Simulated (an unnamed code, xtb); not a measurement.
## CH4AlBSi: 3 structures ranked

3 gas-phase structures of CH4AlBSi, found in a search over its isomers (lower ones may exist). Each was relaxed with GFN2-xTB:

A. a singlet given by its coordinates
B. a singlet given by its coordinates
C. `B=C=[SiH][AlH2]`, a singlet

B (Å):

```xyz
8

C    -0.1446   -1.7003    1.7417
Al    1.1645   -0.6265    0.7733
B     0.3336   -3.0878    1.5313
Si    1.9572   -2.9098    0.4327
H    -0.1608   -4.0724    1.9434
H    -1.0298   -1.4267    2.3130
H     1.4879    0.9126    0.4292
H     2.9212   -3.9227   -0.1233
```

Close contacts (Å): C1–Al2 1.95, C1–B3 1.48, Al2–Si4 2.44, B3–Si4 1.97, C1–H6 1.09, Al2–H7 1.61, B3–H5 1.18, Si4–H8 1.50.

A (Å):

```yaml
atoms:
  - { symbol: C, position_ang: [0.8985, -3.0508, 0.6625] }
  - { symbol: Al, position_ang: [0.9628, -0.8886, 1.4478] }
  - { symbol: B, position_ang: [0.0217, -4.0041, 1.1055] }
  - { symbol: Si, position_ang: [2.2117, -2.2870, -0.2643] }
  - { symbol: H, position_ang: [0.7099, -0.0935, 0.0860] }
  - { symbol: H, position_ang: [-0.1510, -0.7850, 2.5339] }
  - { symbol: H, position_ang: [-0.7359, -4.7648, 1.5073] }
  - { symbol: H, position_ang: [2.4701, -0.8301, 1.9749] }
```

Close contacts (Å): C1–Al2 2.30, C1–B3 1.37, C1–Si4 1.78, Al2–Si4 2.54, Al2–H5 1.60, Al2–H6 1.56, Al2–H8 1.60, B3–H7 1.15.

Question: Make a reasoned guess at their ranking by r2SCAN-D4/def2-SVP single-point energy.

Answer: Calculated order at r2SCAN-D4/def2-SVP: B (0.0), A (24.3), C (33.4) kcal/mol.

Energies above the lowest of each column, in kcal/mol:

```csv
structure,GFN2-xTB,HF/STO-3G,r2SCAN-D4/def2-SVP
B,23.1,0.0,0.0
A,0.0,24.9,24.3
C,19.3,36.3,33.4
```

r2SCAN-D4/def2-SVP puts B lowest; GFN2-xTB picks A. Some further structures that were screened fall inside this span and aren't listed. Flexible structures stand in one conformer each, not always the lowest. Frequencies (PBE0-D3(BJ)/def2-SVP) were run for B alone.

Programs: unnamed code, xtb 6.7.1.

Wall time of the runs with 8 atoms in the input: unnamed code (9 runs), 0.12 to 55 s each. They ran on 2 threads of Arm Neoverse V1. Each time covers all that its run computed. The hosts were shared, and the unnamed code was a development build.
